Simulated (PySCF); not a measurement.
PySCF job for Ga2(mu-OMe)2(Cl)4 (C2H6Cl4Ga2O2), SMILES [O]([Ga]([Cl])[Cl])C.[Cl][Ga]([Cl])[O]C (of the two monomers; the molecule is their bridged dimer), neutral, multiplicity 1, PBE0/pcSseg-1. Geometry: r2SCAN-D4/def2-SVP. The isomer is the one that the SMILES or the coordinates give; other isomers of the formula were not compared. The values are those of a single conformer.

```python
import numpy as np
from pyscf import gto, scf, dft
from pyscf.prop.nmr import rks as nmr

mol = gto.M(
    atom='''
    Ga   -0.00000000    0.00000000    1.45789099
    Ga    0.00000000   -0.00000000   -1.45789099
    O    -1.12282910    0.52787846    0.00000000
    C    -2.07666991    1.59797350   -0.00000000
    H    -1.92580928    2.22180168    0.89373344
    H    -3.09516470    1.18195655   -0.00000000
    H    -1.92580928    2.22180168   -0.89373344
    Cl    0.61998561    1.74901601    2.52675049
    Cl   -0.61998561   -1.74901602    2.52675048
    O     1.12282910   -0.52787846   -0.00000000
    C     2.07666991   -1.59797350    0.00000000
    H     1.92580928   -2.22180168   -0.89373344
    H     1.92580928   -2.22180168    0.89373344
    H     3.09516470   -1.18195655    0.00000000
    Cl    0.61998561    1.74901602   -2.52675048
    Cl   -0.61998561   -1.74901601   -2.52675049
    ''',
    basis='pcSseg-1',
    charge=0,
    spin=0,
    max_memory=1600,
    verbose=3,
)
mf = dft.RKS(mol, xc='pbe0').density_fit(auxbasis='def2-universal-jkfit')
mf.grids.level = 3
mf.conv_tol = 1e-10
mf.max_cycle = 100
mf.kernel()
n = nmr.NMR(mf)
n.verbose = 2
n.max_cycle_cphf = 60
sigma = n.kernel()
print('atom   isotropic/ppm   span/ppm')
for i, s in enumerate(sigma):
    w = np.linalg.eigvalsh((s + s.T) / 2)
    print(f'{mol.atom_symbol(i):2s}{i + 1:3d} {w.mean():14.3f} {w[2] - w[0]:11.3f}')
```

It prints:

```
converged SCF energy = -5919.25284434999
atom   isotropic/ppm   span/ppm
Ga  1       1505.166     424.608
Ga  2       1505.166     424.608
O   3        284.049     111.454
C   4        128.272      88.848
H   5         27.328      13.365
H   6         27.501      13.468
H   7         27.328      13.365
Cl  8        965.478     191.705
Cl  9        965.478     191.705
O  10        284.049     111.454
C  11        128.272      88.848
H  12         27.328      13.365
H  13         27.328      13.365
H  14         27.501      13.468
Cl 15        965.478     191.705
Cl 16        965.478     191.705
```

The calculation finished and met its thresholds.

Cost: roughly 5 core-minutes.
